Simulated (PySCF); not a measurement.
Computed structure and properties of [Pm(CO)]3+

System: [Pm(CO)]3+ (singlet in the valence; each metal's 4f electrons, 4 of them, lie in its core potential, out of spins and levels); start: template (C∞v). Method: PySCF 2.14.0, RKS PBE0, Pm lcecp-1-SVP with ECP50, C def2-SVP, O def2-SVP; non-relativistic Hamiltonian with scalar-relativistic core potentials where named; density fitting; no spin-orbit coupling.

Input of the relaxation:

```python
mol = gto.M(atom='''
Pm     0.00000     0.00000    -0.49813
C      0.00000     0.00000     1.92147
O      0.00000     0.00000     3.07147''',
    basis={'Pm': 'lcecp-1-SVP', 'C': 'def2-SVP', 'O': 'def2-SVP'},
    ecp={'Pm': 'lcecp-1-SVP'},
    charge=3, spin=0)
mf = dft.RKS(mol, xc='PBE0')
mf.grids.atom_grid = (50, 194)  # f atoms: unpruned, at least (60, 302)
mf = mf.density_fit()  # fitting sets: Pm AutoAux, C def2-universal-JKFIT, O def2-universal-JKFIT
mf.conv_tol = 1e-08; mf.max_cycle = 55
mf.kernel(dm0)  # dm0: converged density of the start geometry
# quasi-Newton relaxation in Cartesian coordinates to a largest gradient under 0.00045 Eh/bohr, steps kept in the point group
```

Run from Python with OMP_NUM_THREADS=2; the lines above give its settings. Where DIIS fails, smearing, a level shift and second-order steps follow.
It took 7.9 s on 2 threads of Arm Neoverse V1 (shared host), from the converged density of the start.

Course of the relaxation:

```csv
step,energy above end (eV),largest force component within the symmetry (eV/Å)
0,0.2901,6.794
1,0.2767,9.042
2,0.0357,1.022
3,0.0117,0.567
4,0.0003,0.060
5,0.0000,0.007
6,0.0000,0.001
```

Relaxed geometry (C∞v):

```xyz
3

Pm    0.0000    0.0000   -0.6363
C     0.0000    0.0000    2.0099
O     0.0000    0.0000    3.1212
```

| contact | Å |
| --- | --- |
| Pm1–C2 (CO) | 2.646 |

On the finer grid (75, 302):

```yaml
HOMO: -28.38 eV
LUMO: -21.08 eV
Dipole_about_the_centre_of_mass: 2.67 D
Set_of_Mulliken_populations_of_Pm1_outside_the_core_potential: s 2.06, p 6.03, d 0.22, f 0.01
D3_BJ_dispersion_energy_not_in_the_energies: -0.069 eV
```

| atom | Mulliken (e) | Löwdin (e) | spin (e) |
| --- | --- | --- | --- |
| Pm1 | 2.68 | 2.49 | 0.00 |
| C2 | 0.04 | 0.13 | 0.00 |
| O3 | 0.28 | 0.37 | 0.00 |

The 4f levels lie in the core potential and are missing. Their spin isn't counted.

On the grid (50, 194), as all that follows. Harmonic modes: a minimum; lowest 254 cm⁻¹ (negative: unstable), highest 2411 cm⁻¹, zero-point energy 0.197 eV.

Taking off one CO (charge 0, singlet; the rest: singlet) in vacuum, both parts rigid, costs 2.65 eV; the small basis without counterpoise inflates it. Parting with an electron moved from the ligand to the metal can be far cheaper, even downhill.

Rigid scan of CO along the line from its metal:

(distance to C2 (Å), energy (eV)): (2.35, 0.370), (2.45, 0.144), (2.55, 0.032), (2.65, 0.000), (2.75, 0.025), (2.85, 0.090), (3.05, 0.287)

One start shape was tried, so this needn't be the lowest isomer.

An lcecp potential fixes the number of 4f electrons, so in runs with it no electron can move into or out of that shell.
